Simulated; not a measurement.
Reactions of Ge$_{4}$H$_{12}$Si, SMILES `[GeH3][GeH2][SiH2][GeH2][GeH3]`.

Isolated molecules relaxed with PBE0-D4/def2-TZVP; ΔE leaves out vibrations. CBS: MP2 limit from def2 TZ/QZ plus the TZ coupled-cluster correction, frozen cores. DFT in def2-TZVPP. Elements past krypton have def2 core potentials. For Ga, Ge, Se, Te outer-core shells are correlated without core-valence functions, which leaves a few kJ/mol of doubt a bond. Scalar relativity is left out up to krypton. One conformer a species, not always the lowest.

```json
{"reaction": "`[GeH3][GeH2][SiH2][GeH2][GeH3]` + `[SiH3][GeH2][Cl]` → `[Cl][GeH2][GeH3]` + `[SiH3][GeH2][SiH2][GeH2][GeH3]`", "PBE0-D4 (kJ/mol)": "0"}
{"reaction": "`[GeH3][GeH2][SiH2][GeH2][GeH3]` + `[SiH3][GaH][Cl]` → `[Cl][GaH][GeH3]` + `[SiH3][GeH2][SiH2][GeH2][GeH3]`", "PBE0-D4 (kJ/mol)": "-5"}
{"reaction": "`[GeH3][GeH2][SiH2][GeH2][GeH3]` + `C[SeH]` → `C[Se][GeH3]` + `[GeH3][SiH2][GeH2][GeH3]`", "PBE0-D4 (kJ/mol)": "-14"}
{"reaction": "`[GeH3][GeH2][SiH2][GeH2][GeH3]` + `O[SiH](O)O` → `O[SiH](O)[O][GeH3]` + `[GeH3][SiH2][GeH2][GeH3]`", "PBE0-D4 (kJ/mol)": "14"}
{"reaction": "`[GeH3][GeH2][SiH2][GeH2][GeH3]` + `BNC=C` → `B[N]([GeH3])C=C` + `[GeH3][SiH2][GeH2][GeH3]`", "PBE0-D4 (kJ/mol)": "54"}
{"reaction": "`[GeH3][GeH2][SiH2][GeH2][GeH3]` + `CO[SiH](O)F` → `CO[SiH](F)[O][GeH3]` + `[GeH3][SiH2][GeH2][GeH3]`", "PBE0-D4 (kJ/mol)": "11"}
{"reaction": "`[GeH3][GeH2][SiH2][GeH2][GeH3]` + `OC[TeH]` → `OC[Te][GeH3]` + `[GeH3][SiH2][GeH2][GeH3]`", "PBE0-D4 (kJ/mol)": "-22"}
{"reaction": "`[GeH3][GeH2][SiH2][GeH2][GeH3]` + `Cl[SiH2][GeH3]` → `[GeH3][SiH2][GeH2][SiH2][GeH2][GeH3]` + `[Cl][GeH3]`", "PBE0-D4 (kJ/mol)": "22"}
{"reaction": "`[GeH3][GeH2][SiH2][GeH2][GeH3]` + `[SiH3][SeH]` → `[SiH3][Se][GeH3]` + `[GeH3][SiH2][GeH2][GeH3]`", "PBE0-D4 (kJ/mol)": "-21"}
{"reaction": "`[GeH3][GeH2][SiH2][GeH2][GeH3]` + `O=C=N[SiH3]` → `[SiH3][GeH2][SiH2][GeH2][GeH3]` + `O=C=[N][GeH3]`", "PBE0-D4 (kJ/mol)": "58"}
```

Give the CCSD(T)/CBS values in the same order. (Best estimate.)

The program gave: 1, -5, -15, 6, 41, 3, -23, 28, -21, 60 kJ/mol.

Largest T1 diagnostic: 0.016, for `O=C=N[SiH3]`.

Wall-clock times of runs on species here (5 to 20 atoms): PBE0-D4/def2-TZVPP single point (24 runs), 1.1 to 9 s each on 2 to 6 threads, plus one NVIDIA H100 GPU for 6 of the runs; PBE0-D4/def2-TZVP vibrational analysis (18 runs), 14 s to 5.2 min each on 2 to 4 threads, plus one NVIDIA H100 GPU for 2 of the runs. They ran on various AMD EPYC, Arm Neoverse and Intel Xeon processors (where recorded). Some hosts and some GPUs were shared with other jobs. The program was a development build.
